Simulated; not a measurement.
The americium ion Am32+, configuration [Kr] 4d10 4f14 5s2 5p1 (the NIST ground configuration).

Method: non-relativistic Kohn-Sham, LB94 model potential, spin-polarised, spherical densities, point nucleus; open shells are filled with parallel spins first (spin-orbit coupling, left out, can overturn this in heavy ions); relativity is left out, which matters for an element this heavy; computed with a radial shooting solver on a logarithmic mesh with Libxc functionals.

Energy parts (eV):
kinetic: 742134.02
electron-nucleus: -1698036.13
Hartree: 226068.83
(The LB94 potential has no energy functional, so no total or exchange-correlation energy is given.)

Orbitals (lengths in bohr, moments of r in powers of bohr; <r^-3> diverges for s and p1/2):
[
 {"orbital": "1s up", "occ.": "1", "eigenvalue (eV)": "-108597.0", "<r^-3>": "-"},
 {"orbital": "1s down", "occ.": "1", "eigenvalue (eV)": "-108597.0", "<r^-3>": "-"},
 {"orbital": "2s up", "occ.": "1", "eigenvalue (eV)": "-19765.50", "<r^-3>": "-"},
 {"orbital": "2s down", "occ.": "1", "eigenvalue (eV)": "-19765.32", "<r^-3>": "-"},
 {"orbital": "2p up", "occ.": "3", "eigenvalue (eV)": "-19186.32", "<r^-3>": "31260"},
 {"orbital": "2p down", "occ.": "3", "eigenvalue (eV)": "-19186.00", "<r^-3>": "31260"},
 {"orbital": "3s up", "occ.": "1", "eigenvalue (eV)": "-5732.644", "<r^-3>": "-"},
 {"orbital": "3s down", "occ.": "1", "eigenvalue (eV)": "-5732.431", "<r^-3>": "-"},
 {"orbital": "3p up", "occ.": "3", "eigenvalue (eV)": "-5445.335", "<r^-3>": "7151"},
 {"orbital": "3p down", "occ.": "3", "eigenvalue (eV)": "-5445.091", "<r^-3>": "7151"},
 {"orbital": "3d up", "occ.": "5", "eigenvalue (eV)": "-4907.773", "<r^-3>": "1309"},
 {"orbital": "3d down", "occ.": "5", "eigenvalue (eV)": "-4907.576", "<r^-3>": "1309"},
 {"orbital": "4s up", "occ.": "1", "eigenvalue (eV)": "-2134.483", "<r^-3>": "-"},
 {"orbital": "4s down", "occ.": "1", "eigenvalue (eV)": "-2134.464", "<r^-3>": "-"},
 {"orbital": "4p up", "occ.": "3", "eigenvalue (eV)": "-1999.331", "<r^-3>": "1907"},
 {"orbital": "4p down", "occ.": "3", "eigenvalue (eV)": "-1999.325", "<r^-3>": "1905"},
 {"orbital": "4d up", "occ.": "5", "eigenvalue (eV)": "-1747.116", "<r^-3>": "325.3"},
 {"orbital": "4d down", "occ.": "5", "eigenvalue (eV)": "-1747.148", "<r^-3>": "325.0"},
 {"orbital": "4f up", "occ.": "7", "eigenvalue (eV)": "-1397.694", "<r^-3>": "87.25"},
 {"orbital": "4f down", "occ.": "7", "eigenvalue (eV)": "-1397.709", "<r^-3>": "87.17"},
 {"orbital": "5s up", "occ.": "1", "eigenvalue (eV)": "-1083.077", "<r^-3>": "-"},
 {"orbital": "5s down", "occ.": "1", "eigenvalue (eV)": "-1083.105", "<r^-3>": "-"},
 {"orbital": "5p up", "occ.": "1", "eigenvalue (eV)": "-1023.177", "<r^-3>": "649.3"},
 {"orbital": "5p down", "occ.": "0", "eigenvalue (eV)": "-1023.096", "<r^-3>": "654.1"}
]

The highest occupied level is 5p up at -1023.2 eV. For comparison, the ionisation energy in NIST's Atomic Spectra Database is 1130 eV (theoretical). In exact Kohn-Sham theory the highest level is minus the ionisation energy; the functional's error, spin-orbit coupling or QED terms that a run lacks, the filling of open shells and the uncertainty of a tabulated value can all part the two. Summed over all electrons, <r^2> = 5.892 bohr^2, which gives a Langevin (diamagnetic) susceptibility term of -4.67 x 10^-6 cm^3/mol. The electron density at the nucleus is 6.201e+05 e/bohr^3. The density falls to 0.001 e/bohr^3 at r = 1.38 bohr.

The run behind this took 0.21 s of wall time on one thread (processor not recorded).
